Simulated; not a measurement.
All-electron atom: Ac2+ in [Hg] 6p5 7s1 6d1 (not the ground configuration).

All-electron calculation, Dirac Kohn-Sham, PBEsol, spin-unpolarised, spherical densities, finite nucleus; open shells fill j = l - 1/2 first; Fermi nuclear charge, rms radius 5.6697 fm. Program: a radial shooting solver on a logarithmic mesh with Libxc functionals.

Energy parts (eV):
| part | energy |
|---|---|
| total | -701120.78 |
| kinetic | 843266.20 |
| electron-nucleus | -1794441.82 |
| Hartree | 262117.30 |
| exchange-correlation | -12062.46 |

Orbitals (lengths in bohr, moments of r in powers of bohr; <r^-3> diverges for s and p1/2):
| orbital | occ. | eigenvalue (eV) | <r> | <r^-3> |
|---|---|---|---|---|
| 1s1/2 | 2 | -106739.2 | 0.01434 | - |
| 2s1/2 | 2 | -19700.02 | 0.05947 | - |
| 2p1/2 | 2 | -18993.22 | 0.04833 | - |
| 2p3/2 | 4 | -15745.43 | 0.05815 | 31320 |
| 3s1/2 | 2 | -4924.052 | 0.1547 | - |
| 3p1/2 | 2 | -4599.308 | 0.1455 | - |
| 3p3/2 | 4 | -3857.813 | 0.1633 | 7656 |
| 3d3/2 | 4 | -3330.760 | 0.1411 | 1358 |
| 3d5/2 | 6 | -3177.702 | 0.1463 | 1064 |
| 4s1/2 | 2 | -1235.287 | 0.3377 | - |
| 4p1/2 | 2 | -1089.881 | 0.3366 | - |
| 4p3/2 | 4 | -899.8380 | 0.3725 | 1979 |
| 4d3/2 | 4 | -664.6632 | 0.3710 | 326.3 |
| 4d5/2 | 6 | -629.4183 | 0.3820 | 249.2 |
| 4f5/2 | 6 | -321.1400 | 0.3761 | 59.83 |
| 4f7/2 | 8 | -312.2621 | 0.3817 | 56.22 |
| 5s1/2 | 2 | -277.8994 | 0.7149 | - |
| 5p1/2 | 2 | -223.0152 | 0.7476 | - |
| 5p3/2 | 4 | -180.2576 | 0.8278 | 443.1 |
| 5d3/2 | 4 | -99.9451 | 0.9436 | 58.45 |
| 5d5/2 | 6 | -93.7437 | 0.9730 | 44.04 |
| 6s1/2 | 2 | -56.2313 | 1.586 | - |
| 6p1/2 | 2 | -40.6777 | 1.773 | - |
| 6p3/2 | 3 | -33.5347 | 1.986 | 72.52 |
| 6d3/2 | 1 | -15.6552 | 2.768 | 5.976 |
| 6d5/2 | 0 | -15.0268 | 2.859 | 4.472 |
| 7s1/2 | 1 | -15.3099 | 3.611 | - |

The highest occupied level is 7s1/2 at -15.310 eV. Summed over all electrons, <r^2> = 70.74 bohr^2, which gives a Langevin (diamagnetic) susceptibility term of -56 x 10^-6 cm^3/mol.

Timing: the run behind this took 0.26 s of wall time on one thread (processor not recorded).
